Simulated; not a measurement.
Reactions of `CB1C=N1`.

Computed with an electronic-structure code on PBE0-D4/def2-TZVP structures; ΔE is electronic, products minus reactants. CBS: MP2 limit from def2 TZ/QZ plus the TZ coupled-cluster correction, frozen cores. This one scheme is used for every species, atoms too. Functionals use def2-TZVPP. No spin–orbit coupling; open shells (•) take unrestricted orbitals. Spin–orbit coupling would lower the free atoms: a little for B, C. For Ge outer-core shells are correlated without core-valence functions, so the limit isn't a true one: a few kJ/mol of doubt a bond, and 10 to 20 or more in all where bonds break to atoms. Scalar relativity is left out up to krypton. One conformer a species, not always the lowest.

| reaction | ωB97M-V (kJ/mol) | MP2/CBS(def2) (kJ/mol) | r2SCAN-D4 (kJ/mol) | HF/CBS(def2) (kJ/mol) |
| --- | --- | --- | --- | --- |
| `CB1C=N1` → `B1C=N1` + `[CH2]` (triplet) | 491 | 501 | 469 | 339 |
| `CB1C=N1` + `N=C(F)F` → `CN=C(F)F` + `B1C=N1` | 80 | 81 | 82 | 74 |
| `CB1C=N1` + `NCSS` → `NCB1C=N1` + `CSS` | 36 | 40 | 41 | 30 |
| `CB1C=N1` + H₂ → `B1C=N1` + CH₄ | -16 | -12 | -12 | -35 |
| `CB1C=N1` + NH₃ → `NB1C=N1` + CH₄ | -89 | -87 | -92 | -89 |
| `CB1C=N1` → `BC1C=N1` | 195 | 185 | 188 | 206 |
| `CB1C=N1` + `[SiH3][GeH2][SH]` → `C[S][GeH2][SiH3]` + `B1C=N1` | 66 | 61 | 67 | 69 |
| `CB1C=N1` → B• + 2 C• + 4 H• + N• | 3328 | 3359 | 3317 | 2397 |
| `CB1C=N1` → `BC#CN` | 104 | 99 | 88 | 97 |
| `CB1C=N1` → `BN=C=C` | 6 | 6 | -19 | 3 |

Task: Give the CCSD(T)/CBS values in the same order. (Best estimate.)

Result: the program gave: 487, 79, 37, -16, -86, 185, 62, 3280, 99, 2 kJ/mol.

Largest T1 diagnostic: 0.017, for `BN=C=C`.

Wall times of runs on species here (2 to 12 atoms): PBE0-D4/def2-TZVPP single point (17 runs), 0.05 to 7 s each on 2 to 4 threads; B97M-V/def2-TZVPP single point (16 runs), 0.15 to 16 s each on 2 threads; PBE0-D4/def2-TZVP relaxation (17 runs), 0.15 to 55 s each on 2 to 4 threads; PBE0-D4/def2-TZVP vibrational analysis (16 runs), 0.15 s to 5.9 min each on 2 threads. They ran on various AMD EPYC, Arm Neoverse and Intel Xeon processors (where recorded). Some hosts were shared, so the times are rough. The program was a development build.
